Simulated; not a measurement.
Harmonic frequencies (cm⁻¹) at PBE0-D4/def2-TZVP from the program: 96, 103, 446, 640, 656, 897, 952, 1109, 1335, 1589, 2406, 2658.

Each molecule was computed in one conformer, which needn't be the lowest.

Q: Which molecule is it?
A. `N=C1OB1F`
B. `O=C=NBF`
C. `NB(N)Br`
D. `CBO`

A: B.

Wall-clock times of runs on species here: PBE0-D4/def2-TZVP vibrational analysis (4 runs), 39 s to 3.2 min each. They ran on 2 threads of AMD EPYC 7R13 or Arm Neoverse V1 (where recorded). Some shared hosts; development build.
